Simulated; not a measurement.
Reaction: SiH3Se (SMILES [SiH2][SeH], doublet) → SiH3Se (SMILES [SiH3][Se], doublet)
Each species at its own B3LYP-D3(BJ)/def2-TZVP minimum.

Property: isomerisation energy (electronic), in kcal/mol. UHF or UKS for unpaired electrons; spin-orbit terms are left out. Cores are frozen in correlated methods (noble-gas shells, and filled d and f shells in the p block). No relativity. CBS(X,Y): correlation extrapolated as X^-3, Hartree-Fock from the larger set. A bracket is a step between two methods taken in the basis named. Double hybrids freeze cores in their MP2 part.

CCSD(T)/CBS(def2-TZVPP,def2-QZVPP) + [CCSDT(Q) - CCSD(T)]/def2-TZVPP gives -9.8 kcal/mol.

Question: How far off this value is PBE/def2-TZVPD, in which direction, and how far these levels: r2SCAN/def2-TZVPD, B3LYP/def2-TZVPD, B2PLYP/def2-TZVPD, CCSD(T)/CBS(def2-TZVPP,def2-QZVPP)?

Answer: PBE gives -5.3 kcal/mol, 4.5 kcal/mol above it. Differences of the others: r2SCAN/def2-TZVPD 3.2; B3LYP/def2-TZVPD 0.4; B2PLYP/def2-TZVPD -0.2; CCSD(T)/CBS(def2-TZVPP,def2-QZVPP) -0.2 kcal/mol.
